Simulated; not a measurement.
Correlation energies from several functionals, in hartree. Species: Te4+ [Kr] 4d10 5s2; I2+ [Kr] 4d10 5s2 5p3; Hs+ [Rn] 5f14 6d5 7s2. Method: non-relativistic Kohn-Sham, exchange-only B88, spin-polarised, spherical densities, point nucleus; computed with a radial shooting solver on a logarithmic mesh with Libxc functionals. Every spin shell is full or empty, so the densities are truly spherical. Functionals are evaluated on that one density, not self-consistently.

functional	Te4+	I2+	Hs+
PW92	-4.7778	-4.9521	-11.617
PZ	-4.7769	-4.9489	-11.628
Chachiyo	-4.7180	-4.8872	-11.498
PBE	-2.6442	-2.7606	-7.0200
P86	-2.9994	-3.1315	-7.8545
PW91	-2.8636	-2.9859	-7.5057
AM05	-4.4551	-4.6202	-11.019
OP (B88)	-2.4455	-2.5253	-5.8493
TPSS	-2.6469	-2.7611	-7.0138
SCAN	-2.6393	-2.7572	-7.0906
B95	-3.2646	-3.3824	-8.7937

Timing: 3 timed runs behind this took 0.43 to 0.77 s of wall time each, on one thread (processor not recorded).
